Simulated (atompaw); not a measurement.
# Pseudopotential generation for bismuth: PAW (atompaw), LDA (PW92), scalar-relativistic.

Input for atompaw 4.2.0.5:

```
Bi 83
LDA-PW scalarrelativistic loggrid 2001 logderivrange -14 5 476
6 6 5 4 0 0
6 1 3
0 0 0
c
c
c
c
v
v
c
c
c
v
v
c
c
v
c
2
2.20 1.85 2.10 1.75
n
n
y
-1.15
n
custom polynom vanderbiltortho sinc
3 0 troulliermartins
1.10
1.40
1.55
2.20
2.20
2.20
PWSCFOUT
UPFDX 0.0125d0 UPFXMIN -7.d0 UPFZMESH 83.d0
END
```

Command:

```bash
atompaw < Bi.input > Bi.log
```

The program printed (summary file):

```
Completed calculations for Bi (AE)

 Exchange-correlation type: LDA, Perdew-Wang correlation

 Radial integration grid is logarithmic
 r0 =   8.3003918E-05 h =   6.8893252E-03   n =      2001 rmax =   8.0000000E+01

 Scalar relativistic calculation

 AEatom converged in  49 iterations
   nz     =  83.00
   delta  =       1.648414621964E-15

 All Electron Orbital energies:
  n  l      occupancy      energy
  1  0      2.0000000E+00 -6.6603053E+03
  2  0      2.0000000E+00 -1.1967632E+03
  3  0      2.0000000E+00 -2.8885773E+02
  4  0      2.0000000E+00 -6.6243110E+01
  5  0      2.0000000E+00 -1.1614860E+01
  6  0      2.0000000E+00 -1.0847129E+00
  2  1      6.0000000E+00 -1.0239119E+03
  3  1      6.0000000E+00 -2.3949416E+02
  4  1      6.0000000E+00 -5.0069016E+01
  5  1      6.0000000E+00 -7.0529413E+00
  6  1      3.0000000E+00 -3.5048614E-01
  3  2      1.0000000E+01 -1.8989651E+02
  4  2      1.0000000E+01 -3.1596735E+01
  5  2      1.0000000E+01 -1.9983190E+00
  4  3      1.4000000E+01 -1.1241349E+01

 Total energy
   Total                    :   -43038.62236616960581

 ---
 Completed calculations for Bi (SC)

 Exchange-correlation type: LDA, Perdew-Wang correlation

 Radial integration grid is logarithmic
 r0 =   8.3003918E-05 h =   6.8893252E-03   n =      2001 rmax =   8.0000000E+01

 Scalar relativistic calculation

 SCatom converged in   4 iterations
   nz     =  83.00
   delta  =       7.532173078481E-15

 Valence Electron Orbital energies:
  n  l      occupancy      energy
   5  0      2.0000000E+00 -1.1614860E+01
   6  0      2.0000000E+00 -1.0847129E+00
   5  1      6.0000000E+00 -7.0529413E+00
   6  1      3.0000000E+00 -3.5048614E-01
   5  2      1.0000000E+01 -1.9983190E+00

 Total energy
   Total                    :   -43038.62236614980793
   Valence                  :    -1150.71947674229500

 PAW parameters:
       lmax =            2
         rc =    2.2092468559031198
        irc =         1480
   rc_shape =    1.8596931041773961
    rc_vloc =    2.1052296014839333
    rc_core =    1.7599657448351227
   Vloc: Norm-conserving Troullier-Martins with l= 3;e=   0.0000E+00
   Projector type: polynomial pseudization + Vanderbilt ortho.
   Sinc^2 compensation charge shape zeroed at   1.8597E+00

 Number of basis functions     6
 No.   n  nodes  l      Energy         Cp coeff         Occ
  1    5    4    0   -0.1161486E+02 -0.2778752E+01  0.2000000E+01
  2    6    5    0   -0.1084713E+01  0.3556843E+01  0.2000000E+01
  3    5    3    1   -0.7052941E+01 -0.2601211E+01  0.6000000E+01
  4    6    4    1   -0.3504861E+00  0.6547084E+01  0.3000000E+01
  5    5    2    2   -0.1998319E+01 -0.8196840E+01  0.1000000E+02
  6  999    3    2   -0.1150000E+01 -0.2545795E+01  0.0000000E+00

 Eigenvalues of overlap operator (in the basis of projectors):
    1        3.72418428E-01
    2        6.71436903E-01
    3        1.48270947E+00
    4        3.63802814E+01
    5        2.37106809E+02
    6        3.02241842E+02

 Orbital leakage outside PAW augmentation regions
   orb  is_core?  %out_of_sphere
   1 0    T           0.00
   2 0    T           0.00
   3 0    T          -0.00
   4 0    T           0.00
   5 0    F           0.02
   6 0    F          42.57
   2 1    T           0.00
   3 1    T           0.00
   4 1    T           0.00
   5 1    F           0.19
   6 1    F          75.53
   3 2    T           0.00
   4 2    T           0.00
   5 2    F           4.00
   4 3    T           0.00

 Summary of PAW energies
   Total valence energy     :  -1150.71982552008217
   Smooth energy            :     37.45491077293832
   One center               :  -1188.17473629302049
   Smooth kinetic           :     70.25426638247984
   Vloc energy              :    -31.83181958329213
   Smooth exch-corr         :    -22.04880299567832
   One-center xc            :   -744.23286372042389
```

The run took about 20 s on one core of a shared server CPU.
